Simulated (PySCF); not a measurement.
PySCF input:

```python
from pyscf import gto, scf, dft

mol = gto.M(
    atom='''
    C    -1.97981384    0.31345445    0.08106135
    C    -0.59520771    0.33550821    0.22445860
    C     0.41655720   -0.47129340   -0.27200996
    C     1.87146543   -0.19567638   -0.05193242
    H    -2.60393903    1.02062362    0.61400246
    H    -2.48447479   -0.44772868   -0.50777386
    H    -0.22722236    1.15471460    0.85683163
    H     0.16332696   -1.30682459   -0.92435528
    H     1.99224342    0.62843535    0.66328125
    H     2.44082811    0.10710347   -0.95719285
    H     2.44123108   -1.04828114    0.36574115
    ''',
    basis='def2-tzvpd',
    charge=-1,
    spin=0,
    verbose=4,
)

mf = scf.RHF(mol).density_fit(auxbasis='def2-universal-jkfit')
mf.conv_tol = 1e-9
mf.max_cycle = 100
mf.max_memory = 1500
mf.kernel()
if not mf.converged:
    mf = mf.newton()
    mf.kernel(mf.make_rdm1())
mf.analyze()
```

**Question.** Which total energy does the run end on?

**Answer.** -155.50943 Eh (HF/def2-TZVPD).

It need not be the lowest isomer of its formula. Whether it binds its extra electron was not tested at this geometry.
